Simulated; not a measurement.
## Relative stability

Two relaxed structures of C$_{2}$H$_{5}$NSi, closed shell (PBE0-D4/def2-TZVP; forces vanish, vibrations not checked).

A:

```
9
angstrom
C -0.4440 1.0839 -0.7937
Si -0.7512 -0.9336 1.5129
C 0.5740 -0.9760 0.1004
N -0.3880 0.1082 0.0032
H 0.2469 1.1649 -1.6324
H -1.1912 1.8587 -0.6395
H 0.4141 -1.7472 -0.6516
H 1.6031 -0.6250 0.1364
H -0.0193 0.0841 2.3767
```

B:

C1  (-0.699, 1.563, -1.130)
Si2  (-0.200, 0.234, -0.220)
C3  (0.759, -1.229, 0.290)
N4  (-0.278, -0.620, 1.206)
H5  (-0.361, 1.674, -2.152)
H6  (-1.397, 2.293, -0.745)
H7  (0.543, -2.246, -0.032)
H8  (1.801, -1.092, 0.580)
H9  (-0.170, -0.577, 2.204)
(Å)

Computed with an electronic-structure code (basis: def2-TZVPP); correlated methods freeze the cores. B3LYP uses VWN-RPA correlation.

**Question.** Which structure is lower at CCSD(T), and by how much? (Judge from chemistry; the value comes from the calculation.)

**Answer.** Computed: A, by 0.147 eV (electronic energy, against the other). By their contacts, A is C₂H₅NSi ([CH2][N]1[CH2][SiH]1) and B is C₂H₅NSi (C=[Si]1CN1).

**Question.** Do the other methods give the same order? (Judge from chemistry; the calculation decides.)

**Answer.** By the calculation: Not all: MP2 gives the other order.

```tsv
method	E(B) − E(A) (eV)
PBE-D4	0.209
r2SCAN-D4	0.063
PBE0-D4	0.112
B3LYP-D4	0.207
wB97M-V	0.093
HF	0.213
MP2	-0.028
CCSD	0.143
CCSD(T)	0.147
```

The T1 diagnostic stays at or below 0.018. The restricted Hartree–Fock reference is unstable towards an unrestricted one at one or more of these structures.

Labels in which every atom is bracketed show which atoms are joined, not bond orders.

For scale, one of the runs: CCSD(T)/def2-TZVPP, 205 basis functions, launched by `dft run in.yaml --threads 2 --pin off --events-out ev --progress --plain --max-ram 4352MiB`. The run took 57 s on 2 CPU threads of an Arm Neoverse V2 (shared host), with 2.6 GiB of host memory at its peak.
